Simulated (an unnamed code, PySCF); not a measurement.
Molecule: CH₂N (charge 0, doublet). 
Geometry from a B3LYP-D3(BJ)/def2-TZVP (unnamed code) optimisation:
```
C
N 1 1.2376
H 1 1.0983 2 121.59
H 1 1.0983 3 116.83 2 -180.00
```
Charge 0, spin multiplicity 2.

Wanted: vertical ionisation energy (to the singlet state of charge +1; each state is the SCF solution reached for its spin; the UHF <S^2> is 0.93 for the doublet (pure: 0.75); for the singlet the Hartree-Fock reference is unstable and T1 is 0.039), in eV. Correlated levels leave the core frozen; radicals and triplets are spin-unrestricted; no spin-orbit term is included. Non-relativistic. CBS marks a two-point X^-3 extrapolation of the correlation energy; Hartree-Fock from the larger set.

```json
[
 {"level": "HF/def2-TZVPPD", "program": "unnamed code", "vertical ionisation energy (eV)": "10.33"},
 {"level": "M06-2X/def2-TZVPD", "program": "PySCF", "vertical ionisation energy (eV)": "10.65"},
 {"level": "MP2/def2-TZVPPD", "program": "unnamed code", "vertical ionisation energy (eV)": "10.51"},
 {"level": "RI-MP2/CBS(aug-cc-pVTZ,aug-cc-pVQZ)", "program": "unnamed code", "vertical ionisation energy (eV)": "10.56"},
 {"level": "SCS-MP2/aug-cc-pVTZ", "program": "unnamed code", "vertical ionisation energy (eV)": "10.37"}
]
```

**Question.** Estimate the value at CCSD(T)/CBS(def2-TZVPPD,def2-QZVPPD) as computed with the unnamed code.

**Answer.** 10.58 eV, so SCS-MP2/aug-cc-pVTZ differs from it by -0.21 eV.
